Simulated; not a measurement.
`BN[SiH2]C` and `BN[SiH2]F` differ in one atom or group.

PBE0-D4/def2-TZVP geometries, multiplicity 1. Each molecule was computed in one conformer, which needn't be the lowest.

| property | `BN[SiH2]C` |
| --- | --- |
| size of the dipole moment (PBE/def2-TZVPP) / D | 2.00 |
| HOMO energy (ωB97M-V/def2-TZVPP) / eV | -10.58 |
| LUMO energy (PBE/def2-TZVPP) / eV | -1.05 |
| HOMO energy (PBE0/def2-TZVPP) / eV | -8.29 |
| HOMO–LUMO gap (B3LYP/def2-TZVPP) / eV | 7.76 |
| HOMO energy (B3LYP/def2-TZVPP) / eV | -8.07 |

(1) What does the change do to each property? (An estimate is asked.)

Results:

(1) The program gave:
| property | `BN[SiH2]F` | shift |
| --- | --- | --- |
| size of the dipole moment (PBE/def2-TZVPP) / D | 1.53 | -0.47 |
| HOMO energy (ωB97M-V/def2-TZVPP) / eV | -11.44 | -0.86 |
| LUMO energy (PBE/def2-TZVPP) / eV | -1.49 | -0.44 |
| HOMO energy (PBE0/def2-TZVPP) / eV | -9.12 | -0.83 |
| HOMO–LUMO gap (B3LYP/def2-TZVPP) / eV | 8.21 | 0.45 |
| HOMO energy (B3LYP/def2-TZVPP) / eV | -8.93 | -0.86 |

With PBE0 the HOMO falls by 0.83 eV and the LUMO falls by 0.42 eV, so the gap widens by about 0.41 eV. PBE moves the HOMO by -0.65 eV and ωB97M-V by -0.86 eV. The zero-point energy changes by -87.5 kJ/mol with -9 modes. Dipoles are sizes alone; their direction can turn.

B3LYP here is the variant with VWN-RPA as its local correlation; programs differ in this.

Positive LUMOs are unbound, so they and the gaps depend on the basis.

Wall times of runs on species here (9 to 12 atoms): PBE0-D4/def2-TZVPP single point (2 runs), 2.3 to 5 s each; B97M-V/def2-TZVPP single point (2 runs), 7.5 to 14 s each; PBE0-D4/def2-TZVP relaxation (2 runs), 29 to 37 s each; PBE0-D4/def2-TZVP vibrational analysis (2 runs), 92 s to 3.8 min each. They ran on 2 threads of Arm Neoverse V2 (where recorded). Some hosts were shared, so the times are rough. The program was a development build.
